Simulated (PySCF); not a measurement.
CH₅AlO₂, SMILES [CH3][Al]([OH])[OH]. Atoms are numbered in the order given.

```xyz
9

Al     0.0472    -0.0049     0.0000
C     -1.8884    -0.0011     0.0000
H     -2.2674     1.0355     0.0000
H     -2.2971    -0.4970    -0.8947
H     -2.2971    -0.4970     0.8947
O      0.8719    -0.0003    -1.4933
H      1.8137     0.0163    -1.6664
O      0.8719    -0.0003     1.4933
H      1.8137     0.0163     1.6664
```
Charge 0, spin multiplicity 1.

Geometry optimised at ωB97X-D3(BJ)/def2-SVP. The isomer is the one that the SMILES or the coordinates give; other isomers of the formula were not compared. Other conformers were not sampled.

The numbers are results of HF/def2-TZVP in PySCF, not measurements.

ESP charges are fitted to the potential on shells at 1.4 to 2.0 van der Waals radii. Atomic charges (e):

| atom | meta-Löwdin | Mulliken | IAO | ESP fit |
|---|---|---|---|---|
| Al1 | 1.31 | 0.98 | 1.45 | 1.29 |
| C2 | -0.63 | -0.64 | -0.80 | -0.59 |
| H3 | 0.11 | 0.12 | 0.14 | 0.10 |
| H4 | 0.11 | 0.13 | 0.14 | 0.11 |
| H5 | 0.11 | 0.13 | 0.14 | 0.11 |
| O6 | -0.85 | -0.69 | -0.90 | -0.95 |
| H7 | 0.35 | 0.33 | 0.37 | 0.44 |
| O8 | -0.85 | -0.69 | -0.90 | -0.95 |
| H9 | 0.35 | 0.33 | 0.37 | 0.44 |
